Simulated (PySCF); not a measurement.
# Dipole moment and polarisability of (FGe)4CH26 adamantane

Compound: (FGe)4CH26 adamantane, C6H12F4Ge4.
Structure used (PBE0-D3(BJ)/def2-SVP), in Å, numbered top down from 1:
```xyz
26
C6H12F4Ge4 angstrom
Ge     0.258   -0.709    1.783
F      0.503   -1.350    3.392
C     -0.508   -2.100    0.654
Ge    -0.764   -1.378   -1.137
F     -1.448   -2.620   -2.162
C      0.949   -0.811   -1.874
Ge     1.699    0.574   -0.728
F      3.231    1.101   -1.390
C      1.977   -0.139    1.064
C      0.493    2.102   -0.651
Ge    -1.216    1.516    0.075
F     -2.315    2.875    0.147
C     -0.960    0.808    1.874
C     -1.983    0.140   -1.072
H     -1.472   -2.431    1.070
H      0.168   -2.968    0.615
H      0.808   -0.421   -2.893
H      1.638   -1.669   -1.925
H      2.670   -0.994    1.025
H      2.418    0.633    1.714
H      0.352    2.518   -1.660
H      0.926    2.887   -0.011
H     -0.542    1.588    2.529
H     -1.928    0.489    2.291
H     -2.961   -0.176   -0.674
H     -2.134    0.541   -2.086
```

Level: B3LYP/def2-SVPD (PySCF), static field, nuclei fixed, core orbitals frozen in the response. The polarisability tensor in these axes (au):

```
x   161.47   0.03   0.00
y     0.03 161.54  -0.03
z     0.00  -0.03 161.40
```

Problem. What are the eigenvalues, a third of the trace, and Δα (Δα² = ½Σ(αi − αj)² over the three pairs)?

Solution. Principal values 161.39, 161.46 and 161.56 au; mean 161.47 au = 23.93 Å³ = 26.62 × 10⁻⁴⁰ C²·m²/J; Δα = 0.14 au (0 % of the mean). Point group Td makes the tensor isotropic, so any spread comes from the grid or from a geometry that is symmetric only within 0.08 Å.

Problem. What is the dipole moment?

Solution. 0.01 D; point group Td allows none, and the residue is numerical.

Problem. What molar refraction does this α imply?

Solution. Lorentz–Lorenz: R = (4π/3)N_A α = 2.5225 cm³/(mol·Å³) × 23.93 Å³ = 60.4 cm³/mol, in the limit of long wavelengths.

Problem. Find the Langevin capture rate constant for O2+ (31.990 u) meeting this molecule (455.772 u), k = 2.342 × 10⁻⁹ cm³/s × √(α in Å³ / reduced mass in u).

Solution. The reduced mass is 29.89 u, so k = 2.10 × 10⁻⁹ cm³/s.

Problem. What would n − 1 = 2πNα be for an ideal gas of these molecules at 273.15 K and 1 atm, electronic part alone?

Solution. N = p/kT = 2.6868 × 10¹⁹ cm⁻³, so n − 1 = 2π × N × 23.93 × 10⁻²⁴ cm³ = 4039 × 10⁻⁶ at long wavelengths, for an ideal gas.

Problem. Sum over states: ᾱ = Σ f/ω², ω in Eh. What share falls to these 15 lowest TDDFT singlets (eV, f)? 6.14, 0.0000; 6.15, 0.0000; 6.15, 0.0000; 6.90, 0.0468; 6.90, 0.0467; 6.90, 0.0469; 7.05, 0.0000; 7.06, 0.0000; 7.34, 0.0000; 7.34, 0.0000; 7.34, 0.0000; 7.99, 0.1259; 7.99, 0.1265; 7.99, 0.1264; 8.06, 0.0000.

Solution. They add up to 6.57 au, 4.1 % of the 161.47 au; the largest single term is 1.47 au, from the state at 7.99 eV. Terms in order: 0.00, 0.00, 0.00, 0.73, 0.73, 0.73, 0.00, 0.00, 0.00, 0.00, 0.00, 1.46, 1.47, 1.46, 0.00 au. Higher excitations give the rest. The strengths listed sum to 0.519.

One conformer (not necessarily the lowest) at the PBE0-D3(BJ)/def2-SVP geometry, without solvent, vibrations or thermal averaging. The calculation is non-relativistic, for germanium too.

The TDDFT B3LYP/def2-SVPD run behind this (26 atoms in its input) took 6.6 min of wall time on 2 threads of Intel Xeon Platinum 8259CL, with a peak memory of 4.3 GiB. The host was shared with other jobs.
